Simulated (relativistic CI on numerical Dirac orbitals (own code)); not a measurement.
## Energy levels of Te XXXVIII

These numbers are calculated, not measured: Dirac-Coulomb-Breit CI, separate exchange-only KLI orbitals for each configuration, model QED (radiative potential, 1s self-energy scaled to tabulated hydrogen-like ionisation energies), unscaled Slater integrals (own radial code, finite nucleus).

CI space (outside the closed core [Ne]): 3s2 3p3, 3s 3p4, 3s2 3p2 3d, 3p5, 3s 3p3 3d, 3p4 3d, 3s 3p2 3d2, 3s2 3p 3d 4p, 3p4 4s, 3s 3p2 3d 4s, 3p4 4p, 3s2 3p2 4s, 3s2 3p2 4p, 3p3 3d 4p, 3s2 3p2 4d, 3s 3p3 4s, 3s2 3p2 4f, 3s 3p3 4p, 3s 3p3 4d, 3s 3p3 4f, 3s2 3p2 5s, 3s2 3p2 5p, 3s2 3p 4s 4p, 3s2 3p2 5d, 3s2 3p2 5f, 3s2 3p2 5g, 3s 3p2 4s2, 3s 3p3 5s, 3s2 3p 3d2, 3s2 3d3, 3s 3p 3d3, 3s2 3d2 4s, 3s2 3d2 4p, 3s2 3d2 4d, 3p3 3d2, 3p2 3d3, 3p2 3d2 4s, 3p2 3d2 4p, 3p2 3d2 4d, 3s2 3p 3d 4s, 3s 3p 3d2 4s, 3s2 3d 4s2, 3s2 3d 4s 4p, 3s2 3d 4s 4d, 3s 3p2 3d 4p, 3s 3p 3d2 4p, 3s 3p 3d 4s 4p, 3s 3p 3d 4p2, 3s 3p 3d 4p 4d, 3p3 3d 4s, 3p2 3d 4s2, 3p2 3d 4s 4p, 3p2 3d 4s 4d, 3s2 3p 4s2, 3s 3p 3d 4s2, 3s2 4s2 4p, 3s2 4s2 4d, 3s2 3p 4p2, 3s2 3d 4p2, 3s2 4s 4p2, 3s2 4p3, 3s2 4p2 4d, 3s 3p2 4s 4p, 3s 3p 4s2 4p, 3s 3p 4s 4p2, 3s 3p 4s 4p 4d. Double excitations out of closed p, d and f shells are left out; levels of such configurations are missing from the list, as are those of other unlisted configurations, and high levels can miss mixing partners. These lack a partner that the ground configuration has and come out too high: 3s2 3p2 4f, 3s 3p3 4d, 3s 3p3 4f, 3s2 3p2 5s, 3s2 3p2 5p.

The lowest level is 3s2 3p3 2P°_3/2, with 43 % of that term; Hund's rules for 3s2 3p3 give 4S° with J = 3/2, of which the calculation keeps J, while another term leads.

```tsv
No.	Configuration	Term	J	E (eV)	%	Next component (%)	jj configuration (%)
1	3s2 3p3	2P°	3/2	0.000	43	32 4S°	3p3/2 (97)
2	3s2 3p3	4S°	3/2	58.482	51	46 2D°	3p1/2 3p3/2^2 (97)
3	3s2 3p3	2D°	5/2	66.377	98	1 3s 3p3 3d 2D°	3p1/2 3p3/2^2 (98)
4	3s2 3p3	2P°	1/2	76.144	98	1 3s2 3p 3d2 2P°	3p1/2 3p3/2^2 (98)
5	3s2 3p3	2P°	3/2	135.585	54	28 2D°	3p3/2^3 (97)
6	3s2 3p2 3d	4F	3/2	144.239	36	32 2D	3p1/2^2 3d3/2 (92)
7	3s 3p4	4P	5/2	153.300	54	15 2D	3s 3p3/2^2 (67)
8	3s2 3p2 3d	4F	5/2	172.391	24	22 4D	3p1/2^2 3d5/2 (65)
9	3s 3p4	2S	1/2	178.513	44	39 4P	3s 3p3/2^2 (80)
10	3s 3p4	2D	3/2	180.013	26	25 4P	3s 3p3/2^2 (64)
11	3s2 3p2 3d	2F	5/2	202.882	47	42 4F	3p1/2 3p3/2 3d3/2 (95)
12	3s2 3p2 3d	4D	3/2	203.291	29	28 4F	3p1/2 3p3/2 3d3/2 (90)
13	3s2 3p2 3d	4D	1/2	204.038	75	17 2P	3p1/2 3p3/2 3d3/2 (96)
14	3s2 3p2 3d	2G	7/2	210.298	36	32 4F	3p1/2 3p3/2 3d3/2 (88)
15	3s 3p4	4P	3/2	212.578	37	24 3s2 3p2 3d 2P	3p1/2 3p3/2 3d5/2 (51)
16	3s2 3p2 3d	4D	7/2	218.169	47	34 4F	3p1/2 3p3/2 3d5/2 (98)
17	3s2 3p2 3d	2D	5/2	219.742	28	23 3s 3p4 2D	3p1/2 3p3/2 3d5/2 (66)
18	3s2 3p2 3d	2G	9/2	226.396	51	47 4F	3p1/2 3p3/2 3d5/2 (97)
19	3s2 3p2 3d	4P	5/2	228.796	35	25 2D	3p1/2 3p3/2 3d3/2 (55)
20	3s2 3p2 3d	2P	1/2	232.570	36	32 4P	3p1/2 3p3/2 3d3/2 (62)
21	3s2 3p2 3d	4P	3/2	233.818	23	22 2P	3p1/2 3p3/2 3d3/2 (69)
22	3s2 3p2 3d	4D	3/2	236.917	26	20 3s 3p4 2D	3s 3p1/2 3p3/2^3 (41)
23	3s2 3p2 3d	2G	7/2	241.444	39	36 2F	3p1/2 3p3/2 3d5/2 (79)
24	3s2 3p2 3d	2S	1/2	242.333	35	19 3s 3p4 4P	3p1/2 3p3/2 3d5/2 (42)
25	3s2 3p2 3d	2F	5/2	242.515	30	28 4D	3p1/2 3p3/2 3d5/2 (34)
26	3s2 3p2 3d	2D	3/2	249.834	51	28 2P	3p1/2 3p3/2 3d5/2 (79)
27	3s2 3p2 3d	2D	5/2	251.009	31	27 3s 3p4 2D	3p1/2 3p3/2 3d5/2 (56)
28	3s 3p4	2P	3/2	259.775	42	15 3s2 3p2 3d 2D	3s 3p1/2 3p3/2^3 (61)
29	3s2 3p2 3d	2P	1/2	264.199	50	19 3s 3p4 2P	3p1/2 3p3/2 3d5/2 (41)
30	3s2 3p2 3d	2F	7/2	286.324	46	41 4D	3p3/2^2 3d5/2 (94)
31	3s2 3p2 3d	2P	1/2	287.662	54	21 2S	3p3/2^2 3d5/2 (73)
32	3s2 3p2 3d	4F	9/2	289.406	51	47 2G	3p3/2^2 3d5/2 (96)
33	3s2 3p2 3d	2D	5/2	291.357	32	21 2F	3p3/2^2 3d3/2 (73)
34	3s2 3p2 3d	2D	3/2	292.100	31	23 4P	3p3/2^2 3d3/2 (75)
35	3s2 3p2 3d	4P	1/2	292.116	38	22 3s 3p4 2P	3p3/2^2 3d3/2 (72)
36	3s2 3p2 3d	2F	7/2	294.950	69	22 2G	3p3/2^2 3d3/2 (84)
37	3s 3p3 3d	6D°	5/2	299.455	36	25 4D°	3s 3p3/2 3d3/2 (84)
38	3s 3p3 3d	6D°	3/2	300.587	44	18 4D°	3s 3p3/2 3d3/2 (85)
39	3s 3p3 3d	6D°	1/2	300.905	53	33 4P°	3s 3p3/2 3d3/2 (84)
40	3s 3p3 3d	6D°	7/2	302.966	39	23 4D°	3s 3p3/2 3d3/2 (66)
41	3s2 3p2 3d	2D	3/2	305.561	57	23 2P	3p3/2^2 3d3/2 (74)
42	3s2 3p2 3d	2D	5/2	308.966	80	12 4D	3p3/2^2 3d5/2 (96)
43	3s 3p3 3d	6D°	9/2	314.571	53	35 4F°	3s 3p3/2 3d5/2 (87)
44	3s 3p3 3d	4F°	3/2	314.598	34	18 2D°	3s 3p3/2 3d3/2 (59)
45	3s2 3p2 3d	2D	3/2	320.424	51	34 2P	3p3/2^2 3d5/2 (81)
46	3s2 3p2 3d	2D	5/2	323.941	53	32 2F	3p3/2^2 3d5/2 (84)
47	3s 3p3 3d	4D°	5/2	324.372	33	21 6D°	3s 3p3/2 3d5/2 (81)
48	3s 3p3 3d	2P°	3/2	327.544	36	25 3p5 2P°	3s 3p3/2 3d5/2 (47)
49	3s 3p3 3d	4G°	5/2	328.226	35	23 2F°	3s 3p3/2 3d3/2 (79)
50	3s 3p3 3d	4D°	1/2	330.814	49	24 2P°	3s 3p3/2 3d3/2 (79)
51	3s 3p3 3d	2F°	7/2	334.609	30	24 4D°	3s 3p3/2 3d5/2 (56)
52	3s 3p4	2P	1/2	334.997	29	28 2S	3s 3p3/2^4 (69)
53	3s 3p3 3d	4G°	7/2	343.865	25	19 4D°	3s 3p3/2 3d5/2 (79)
54	3s 3p3 3d	4D°	1/2	346.217	61	27 2P°	3s 3p3/2 3d5/2 (70)
55	3s 3p3 3d	4F°	5/2	349.971	36	17 2F°	3s 3p3/2 3d5/2 (55)
56	3s 3p3 3d	4D°	3/2	350.680	40	16 4F°	3s 3p1/2 3p3/2^2 3d3/2 (73)
57	3s 3p3 3d	4D°	3/2	352.839	37	21 4P°	3s 3p3/2 3d5/2 (72)
58	3s 3p3 3d	6D°	1/2	353.684	29	19 4D°	3s 3p1/2 3p3/2^2 3d3/2 (65)
59	3s 3p3 3d	4D°	5/2	355.241	22	14 6D°	3s 3p1/2 3p3/2^2 3d3/2 (47)
60	3s2 3p 3d2	4G°	5/2	355.804	34	30 2F°	3p1/2 3d3/2^2 (74)
61	3s 3p3 3d	4F°	7/2	357.881	42	16 6D°	3s 3p1/2 3p3/2^2 3d3/2 (51)
62	3p5	2P°	3/2	364.576	29	21 3s 3p3 3d 2D°	3p3/2^3 (29)
63	3s 3p3 3d	4G°	9/2	366.301	33	21 4F°	3s 3p1/2 3p3/2^2 3d3/2 (47)
64	3s 3p3 3d	4D°	7/2	366.372	49	15 6D°	3s 3p1/2 3p3/2^2 3d5/2 (62)
65	3s 3p3 3d	4D°	1/2	373.591	35	19 3s2 3p 3d2 4D°	3p1/2 3d3/2^2 (28)
66	3s 3p3 3d	4F°	9/2	374.216	33	24 6D°	3s 3p1/2 3p3/2^2 3d5/2 (81)
67	3s2 3p 3d2	2D°	5/2	378.166	20	15 3s 3p3 3d 4F°	3p1/2 3d3/2 3d5/2 (48)
68	3s2 3p 3d2	4G°	7/2	379.205	48	11 2F°	3p1/2 3d3/2 3d5/2 (61)
69	3s 3p3 3d	4F°	3/2	379.437	28	23 3s2 3p 3d2 2D°	3s 3p1/2 3p3/2^2 3d3/2 (38)
70	3s 3p3 3d	2P°	1/2	380.632	47	15 3p5 2P°	3s 3p1/2 3p3/2^2 3d5/2 (52)
```

Energies count from the lowest computed level; ° marks odd parity. Filled j subshells are mostly left out of the jj labels.

The mean weight of the leading LS term, summed over parents, in these 70 levels is 42 %, and that of the leading jj configuration (from the same eigenvectors) 71 %, so jj coupling describes them better and the LS labels are nominal.

At this charge energies of transitions that change n are usually good to better than 1 %, and those within a shell (Δn = 0) to a few per cent.

LS names give the leading component of a level, which can be under half, so a name can repeat, a term be missing and a line seem to break the LS rules.

Cost: the calculation behind this needed 13 s of wall time on one thread of AMD EPYC 7R43 (Zen 3). The host was shared with other jobs.
